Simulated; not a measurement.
C6H16CoN6S2²⁺, that is cis-[Co(NCS)2(en)2]+ with one electron fewer. Total charge 2; doublet. Geometry PBE-D4/def2-SVP, that of the charge +1 singlet; atoms count from 1.

```xyz
31

Co    0.099    0.218   -0.101
N     1.441    1.399    0.528
C     2.263    2.141    0.016
S     3.373    3.126   -0.557
N    -0.215    1.149   -1.722
C    -0.045    2.291   -2.118
S     0.128    3.751   -2.724
N     0.296   -0.708    1.708
C    -0.348    0.186    2.713
C    -1.615    0.761    2.097
N    -1.234    1.354    0.795
H    -0.083   -1.664    1.788
H     1.303   -0.771    1.918
H    -0.558   -0.338    3.668
H     0.370    1.005    2.918
H    -2.366   -0.036    1.915
H    -2.086    1.504    2.775
H    -0.702    2.230    0.931
H    -2.047    1.592    0.209
N     1.476   -0.830   -1.037
C     0.925   -2.143   -1.442
C    -0.506   -1.905   -1.900
N    -1.221   -1.157   -0.826
H     1.664   -0.239   -1.864
H     2.367   -0.909   -0.525
H     1.527   -2.621   -2.244
H     0.954   -2.823   -0.564
H    -0.506   -1.254   -2.797
H    -1.016   -2.855   -2.162
H    -1.633   -1.816   -0.148
H    -2.006   -0.640   -1.250
```

Single mean-field runs in def2-TZVP are fitted with def2-universal-jkfit.

Question: Estimate the Mulliken populations of the heavy atoms from the PBE0/def2-TZVP orbitals of the program.

Answer: 
```json
{"atom": "Co1", "charge (e)": "-0.05", "spin (α − β)": "-0.02", "d electrons": "7.70"}
{"atom": "N2", "charge (e)": "-0.19", "spin (α − β)": "0.19", "d electrons": "–"}
{"atom": "C3", "charge (e)": "0.07", "spin (α − β)": "-0.10", "d electrons": "–"}
{"atom": "S4", "charge (e)": "0.12", "spin (α − β)": "0.41", "d electrons": "–"}
{"atom": "N5", "charge (e)": "-0.19", "spin (α − β)": "0.19", "d electrons": "–"}
{"atom": "C6", "charge (e)": "0.07", "spin (α − β)": "-0.10", "d electrons": "–"}
{"atom": "S7", "charge (e)": "0.12", "spin (α − β)": "0.40", "d electrons": "–"}
{"atom": "N8", "charge (e)": "-0.27", "spin (α − β)": "0.01", "d electrons": "–"}
{"atom": "C9", "charge (e)": "-0.23", "spin (α − β)": "0.00", "d electrons": "–"}
{"atom": "C10", "charge (e)": "-0.21", "spin (α − β)": "0.00", "d electrons": "–"}
{"atom": "N11", "charge (e)": "-0.25", "spin (α − β)": "0.00", "d electrons": "–"}
{"atom": "N20", "charge (e)": "-0.25", "spin (α − β)": "0.00", "d electrons": "–"}
{"atom": "C21", "charge (e)": "-0.21", "spin (α − β)": "0.00", "d electrons": "–"}
{"atom": "C22", "charge (e)": "-0.23", "spin (α − β)": "0.00", "d electrons": "–"}
{"atom": "N23", "charge (e)": "-0.27", "spin (α − β)": "0.01", "d electrons": "–"}
```
Mulliken values depend strongly on the basis.

Question: Where does the spin sit?

Answer: Summed by element: Co -0.02, N 0.41, C -0.20, S 0.81, H 0.00, of 1 unpaired in all. Largest on single atoms: S4 0.41, S7 0.40, N5 0.19.

Question: And the Mayer bond orders between heavy atoms (over 0.3)?

Answer: Co1–N2 0.64 (1.90 Å); Co1–N5 0.64 (1.90 Å); Co1–N8 0.67 (2.04 Å); Co1–N11 0.67 (1.97 Å); Co1–N20 0.67 (1.97 Å); Co1–N23 0.67 (2.04 Å); N2–C3 2.19 (1.22 Å); C3–S4 1.88 (1.59 Å); N5–C6 2.19 (1.22 Å); C6–S7 1.89 (1.59 Å); N8–C9 0.94 (1.49 Å); C9–C10 1.01 (1.52 Å); C10–N11 0.92 (1.48 Å); N20–C21 0.92 (1.48 Å); C21–C22 1.01 (1.52 Å); C22–N23 0.94 (1.49 Å).
